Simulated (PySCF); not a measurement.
Species: CH₉NP₂Si (charge +1 and doublet state).
Z-matrix (Å and degrees, GFN2-xTB geometry), rows numbered from 1:
```
C 
N   1  1.4406
Si  2  1.7060  1  127.58
P   3  2.2922  2  104.48  1    45.85
P   3  2.3149  2  110.56  1   -62.89
H   1  1.0910  2  110.33  3  -130.44
H   1  1.0883  2  110.27  3    -9.90
H   1  1.0927  2  110.46  3   110.48
H   2  1.0104  1  112.02  3  -175.13
H   3  1.4597  2  105.38  1   179.95
H   4  1.3926  3   95.19  2    89.55
H   4  1.3945  3   97.61  2  -176.56
H   5  1.3940  3  100.66  2    72.98
H   5  1.3923  3   99.47  2   168.89
```

The hyperfine couplings belong to this conformer and change with its torsions.

As a line formula: `C[NH+][SiH](P)P` [radical] (charge +1).

The calculation used UKS B3LYP, pcH-1 on C H N P Si, non-relativistic, mean-field spin-orbit, GIAO in PySCF. The structure is a single GFN2-xTB conformer in the gas phase; no vibrational or solvent corrections. A GFN2-xTB geometry isn't a minimum of the functional, and hyperfine couplings can be far from their values at a DFT geometry, by a factor of two or more for some ions and for spin on atoms past the first row. No stability test was run, so a lower SCF solution isn't excluded.

Question: Where do the isotropic ENDOR lines of N2, H6/H7/H8, H9, H10, H11/H12/H13/H14 and P4/P5 fall at 3359.1 mT, to first order?

Answer: ν± = |νn ± a/2|, one line for each electron-spin manifold; νn = |g_N| × 7.62259 MHz/T × B.

```tsv
nuclei	isotope	g_N	νn (MHz)	a_iso (MHz)	lower line (MHz)	upper line (MHz)
N2	14N	0.4038	10.34	17.75	1.46	19.21
H6/H7/H8	1H	5.5857	143.02	49.33	118.36	167.69
H9	1H	5.5857	143.02	-26.87	129.59	156.46
H10	1H	5.5857	143.02	-9.96	138.04	148.00
H11/H12/H13/H14	1H	5.5857	143.02	-9.02	138.51	147.53
P4/P5	31P	2.2632	57.95	45.05	35.43	80.47
```

Question: Which pairs are centred on the nuclear Larmor frequency, and which on half the coupling?

Answer: Centred on νn, since |a| < 2νn: N2, H6/H7/H8, H9, H10, H11/H12/H13/H14 and P4/P5. No pair has |a| > 2νn.

Question: At what field would the lower line of H10 fall to zero frequency?

Answer: Where νn = |a|/2, that is B = 4.98 MHz/(5.5857 × 7.62259 MHz/T) = 117 mT, as far as first order holds there.

Nuclei that the bonding pattern makes equivalent are averaged, as if the motion that swaps them (rotation, inversion, ring flip) were fast. The three 1H nuclei of mean +49.3 MHz run from 2.1 to 87.6 MHz in the frozen geometry. The 31P value of +45.0 MHz is a mean of couplings from -26.7 to 116.8 MHz in this one geometry, not an average over conformers. The 1H value of -9.0 MHz is a mean of couplings from -17.2 to -4.3 MHz in this one geometry, not an average over conformers.

The largest Mulliken spin populations are on P5 (+0.43), N2 (+0.38) and P4 (+0.22). Three atoms exceed +0.15.

Time and hardware: the PySCF run behind this (14 atoms in its input) took 2.3 min of wall time on one thread of AMD EPYC, with a peak memory of 0.92 GiB. The host was shared, so the time is rough.
